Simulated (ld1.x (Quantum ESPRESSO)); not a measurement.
Results of a calculation; reference values are marked as such.
## Potentials for astatine (At) compared

Generated with ld1.x 7.5 (TM, RRKJ, ultrasoft, PAW), atompaw 4.2 or ONCVPSP 4.0.1. The cutoff is in Ry: for ld1.x and atompaw files where the sum of valence levels is converged to 10 mRy in a Bessel basis, for ONCV files where the hardest occupied wave has 1 mHa per electron of residual kinetic energy. The error is the largest all-electron minus pseudo excitation energy over each file’s own four to seven test configurations (ionisations up to +4, promotions, holes and added fractions of an electron), all of which were solved. The labels leave out finer settings (local radius, basis sizes, second energies), which also bear on the numbers. Spin-polarised tests are not counted. The rows are a selection from randomly drawn settings: files with unsolved tests, undetermined cutoffs or missed reference levels are left out.

A true bound ghost makes a file unfit for plane-wave use even where its test errors are small: the radial tests pick states by their node count and pass the ghost by.

| potential | cutoff (Ry) | largest error (meV) | bound ghosts |
| --- | --- | --- | --- |
| TM, PBE, scalar-relativistic, rc 1.45/2.00/1.60 (spd), local s, core correction no, reference 5d10 6s1.5 6p5.5 | 70 | -166 | none |
| TM, PBE, scalar-relativistic, rc 1.65/2.25/2.35 (spd), local smoothed, core correction yes, reference 6s1 6p6 | 30 | -212 | none |
| TM, LDA (PZ), scalar-relativistic, rc 1.55/1.70/1.10 (spd), local smoothed, core correction yes, reference 5d10 6s1.5 6p5.5 | 110 | -190 | s, p |
| PAW, PBEsol, non-relativistic, rc 2.05/1.75/1.20 (spd), local smoothed, core correction yes, reference 5p6 5d10 6s2 6p5 | 90 | +9.8 | s |
| TM, PBE, scalar-relativistic, rc 1.50/2.30/2.50 (spd), local s, core correction yes, reference 6s1.5 6p5.5 | 55 | -95 | none |

(1) Fill in the row for At: TM, PBE, scalar-relativistic, rc 1.60/2.05/1.10 (spd), local p, core correction no, reference 5d10 6s2 6p5.

## Answers

(1) cutoff 110 Ry, largest error -7.6 meV, bound ghosts: none.

Cost: 6 timed runs behind this needed 1.9 to 4.2 s of wall time each (median 2.7 s), on one thread (processor not recorded).
